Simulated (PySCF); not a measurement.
Unrelated species, one level of theory. Theory: TDDFT PBE0/def2-SVPD, vertical, gas phase, core orbitals frozen in the response (PySCF 2.14.0, density-fitted response routines). Geometries: GFN2-xTB; one conformer of each isolated species. Triplets are in the Tamm–Dancoff approximation. 'Strongest' means the level of largest summed f among the lowest 6 singlets; it needn't be the same kind of state in each.

Problem. Rank by computed lowest singlet excitation energy, highest first.
A. `C#CCC=O`
B. `CC(=O)/C=C(\Cl)CCl`
C. `CC1(F)CNC1`
D. `NC[C@@H]1C[C@H]1F`
E. `FC(F)(F)[C@@H]1CCO1`
F. `C/C(=C/CCl)[S@](C)=O`
G. `O=CCCC(F)(F)F`

Solution. E (7.23 eV), D (6.33 eV), C (6.17 eV), F (4.60 eV), G (4.44 eV), A (4.31 eV), B (3.32 eV).

```
              SMILES  S1 (eV)  strongest (eV)  HOMO (eV)  first f ≥ 0.01 (nm)  f (strongest)    S1 mainly
 FC(F)(F)[C@@H]1CCO1     7.23            8.83      -8.07                  166           0.02  H→L+1 (77%)
   NC[C@@H]1C[C@H]1F     6.33            8.11      -6.99                  196           0.03    H→L (95%)
          CC1(F)CNC1     6.17            7.46      -6.80                  166           0.05    H→L (77%)
C/C(=C/CCl)[S@](C)=O     4.60            6.17      -6.95                  270           0.13    H→L (96%)
       O=CCCC(F)(F)F     4.44            7.98      -7.97                  169           0.06    H→L (99%)
             C#CCC=O     4.31            6.22      -7.73                  199           0.01    H→L (89%)
  CC(=O)/C=C(\Cl)CCl     3.32            5.08      -7.39                  244           0.27    H→L (96%)
```

H and L stand for HOMO and LUMO.

Mean S1 by what the SMILES shows (count): single bonds only 6.58 eV (3); a double or triple bond but no aromatic ring 4.17 eV (4).

- `FC(F)(F)[C@@H]1CCO1`: Löwdin shares by element: HOMO oxygen 56%, carbon 18% or more, hydrogen 6% or more (atoms not listed hold the other 20%); LUMO carbon 41% or more, hydrogen 13% or more (atoms not listed hold the other 46%).
- `NC[C@@H]1C[C@H]1F`: Löwdin shares by element: HOMO nitrogen 58%, carbon 18% or more, hydrogen 6% or more (atoms not listed hold the other 18%); LUMO hydrogen 25% or more, nitrogen 12%, carbon 12% or more (atoms not listed hold the other 51%).
- `CC1(F)CNC1`: Löwdin shares by element: HOMO nitrogen 61%, carbon 20% or more, hydrogen 5% or more; LUMO carbon 30% or more, hydrogen 23% or more (atoms not listed hold the other 48%).
- `C/C(=C/CCl)[S@](C)=O`: Löwdin shares by element: HOMO oxygen 44%, sulfur 27%, carbon 15% or more; LUMO carbon 58% or more, chlorine 17% (atoms not listed hold the other 25%).
- `O=CCCC(F)(F)F`: S1 has the pattern of n→π* at C=O.
- `C#CCC=O`: Löwdin shares by element: HOMO oxygen 45%, carbon 35% or more (atoms not listed hold the other 19%); LUMO carbon 50% or more, oxygen 34%, hydrogen 6% or more.
- `CC(=O)/C=C(\Cl)CCl`: Löwdin shares by element: HOMO oxygen 58%, carbon 19% or more, chlorine 10% or more; LUMO carbon 56% or more, oxygen 16% (atoms not listed hold the other 29%).

Without π bonds the low states may be Rydberg-like; a valence basis with one diffuse set may place them up to an eV too high.

Time and hardware: 7 timed runs behind this (TDDFT PBE0/def2-SVPD; inputs of 9 to 17 atoms) took 7.6 to 67 s of wall time each (median 33 s), on one thread of various Arm Neoverse and Intel Xeon processors. The hosts were shared, so the times are rough.
